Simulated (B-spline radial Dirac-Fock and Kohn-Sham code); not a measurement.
# Ionisation of each subshell: Lr⁵⁰⁺

System: the Lr⁵⁰⁺ ion, [Kr] 4d10 4f7; nuclear rms radius 5.9465 fm (A = 266).

Model: ΔSCF Dirac-Fock with Breit, self-energy and vacuum polarisation, finite nucleus, configuration average. Program: a B-spline atomic structure program. Electron correlation is not included. Energies are counted from the vacuum level.

All terms are in eV, carry their sign (relaxation lowers the binding energy) and add up to the binding energy; ⟨r⟩ is the mean radius of the orbital in the initial state.

| subshell | −ε (Koopmans) | relaxation | Gaunt | retardation | QED | binding energy | ⟨r⟩ (bohr) |
| --- | --- | --- | --- | --- | --- | --- | --- |
| 1s | 156489.8 | -87.81 | -796.02 | 77.50 | -385.93 | 155297.5 | 0.011 |
| 2s | 32619.5 | -41.67 | -105.14 | 8.71 | -69.17 | 32412.2 | 0.047 |
| 2p1/2 | 31644.4 | -48.33 | -174.27 | 14.78 | -9.94 | 31426.7 | 0.037 |
| 2p3/2 | 24804.0 | -39.71 | -103.31 | 26.22 | -10.02 | 24677.2 | 0.049 |
| 3s | 10257.7 | -15.64 | -23.32 | 2.11 | -16.31 | 10204.6 | 0.123 |
| 3p1/2 | 9811.9 | -17.26 | -37.19 | 2.55 | -2.90 | 9757.1 | 0.114 |
| 3p3/2 | 8158.9 | -13.64 | -21.92 | 5.74 | -2.95 | 8126.2 | 0.135 |
| 3d3/2 | 7481.4 | -16.88 | -16.81 | 1.73 | 0.91 | 7450.3 | 0.116 |
| 3d5/2 | 7172.8 | -15.70 | -12.26 | 1.88 | 0.19 | 7146.9 | 0.122 |
| 4s | 4290.3 | -3.11 | -7.14 | 0.73 | -4.92 | 4275.8 | 0.257 |
| 4p1/2 | 4081.2 | -3.37 | -10.96 | 0.81 | -0.84 | 4066.8 | 0.253 |
| 4p3/2 | 3579.6 | -2.41 | -6.30 | 1.78 | -0.90 | 3571.8 | 0.286 |
| 4d3/2 | 3255.5 | -2.79 | -4.51 | 0.52 | 0.24 | 3248.9 | 0.276 |
| 4d5/2 | 3163.7 | -2.49 | -3.23 | 0.59 | 0.03 | 3158.6 | 0.285 |
| 4f | 2759.7 | -3.16 | -1.16 | 0.17 | 0.21 | 2755.8 | 0.263 |

For the deepest level, K (1s), the Breit terms make up -0.463 % of the binding energy, QED -0.249 % and orbital relaxation -0.057 %.

Spin-orbit splittings: 2p 6749.5 eV, 3p 1631.0 eV, 3d 303.4 eV, 4p 495.0 eV, 4d 90.32 eV.

Going to the tabulated ground configuration of the next ion removes an electron from N6,7 (4f), computed at 2755.8 eV. NIST lists 2670 ± 140 eV as the ionisation energy of this species (theoretical), -85.80 eV from the computed value, within the stated uncertainty.
